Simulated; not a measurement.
Values are calculated unless marked as measured or tabulated.
Dispersion coefficients C6 (hartree bohr^6) between ground-configuration atoms and ions, from the Casimir-Polder integral (3/pi) of alpha_A(iw) alpha_B(iw). Code: a radial shooting solver on a logarithmic mesh with Libxc functionals. Model: non-relativistic Kohn-Sham, exchange-only LDA, spin-unpolarised, spherical densities, point nucleus. Response by self-consistent Sternheimer equations with the Hartree and adiabatic exchange-only LDA kernel. For heavy and open-shell atoms this level of theory can miss by tens of per cent.

| C6 | Ne+ | Tc | K2+ | F | Ag3+ | Se+ | Ge+ | Ni+ | V2+ |
|---|---|---|---|---|---|---|---|---|---|
| Ne+ | 2.584 |  |  |  |  |  |  |  |  |
| Tc | 34.99 | 996.5 |  |  |  |  |  |  |  |
| K2+ | 5.916 | 91.71 | 14.12 |  |  |  |  |  |  |
| F | 5.439 | 92.70 | 13.17 | 12.44 |  |  |  |  |  |
| Ag3+ | 6.904 | 96.28 | 15.93 | 14.69 | 18.48 |  |  |  |  |
| Se+ | 14.10 | 285.7 | 35.48 | 34.29 | 38.39 | 98.91 |  |  |  |
| Ge+ | 14.42 | 326.7 | 36.78 | 36.11 | 39.40 | 106.7 | 117.4 |  |  |
| Ni+ | 8.680 | 168.3 | 21.27 | 20.42 | 23.52 | 57.86 | 62.38 | 34.45 |  |
| V2+ | 6.378 | 108.8 | 15.30 | 14.45 | 17.20 | 39.70 | 41.95 | 23.83 | 16.85 |

Static polarisabilities (bohr^3): Ne+ ([He] 2s2 2p5) 1.454, Tc ([Kr] 4d5 5s2) 84.53, K2+ ([Ne] 3s2 3p5) 4.093, F ([He] 2s2 2p5) 4.535, Ag3+ ([Kr] 4d8) 4.088, Se+ ([Ar] 3d10 4s2 4p3) 15.61, Ge+ ([Ar] 3d10 4s2 4p1) 20.03, Ni+ ([Ar] 3d9) 9.784, V2+ ([Ar] 3d3) 5.596. The combination rule 2 Ca Cb / ((alpha_b/alpha_a) Ca + (alpha_a/alpha_b) Cb) gives 13.83 for Se+-Ne+, against 14.10 from the integral.

Timing: 9 timed runs behind this needed 0.16 to 0.61 s of wall time each (median 0.35 s), on one thread (processor not recorded).
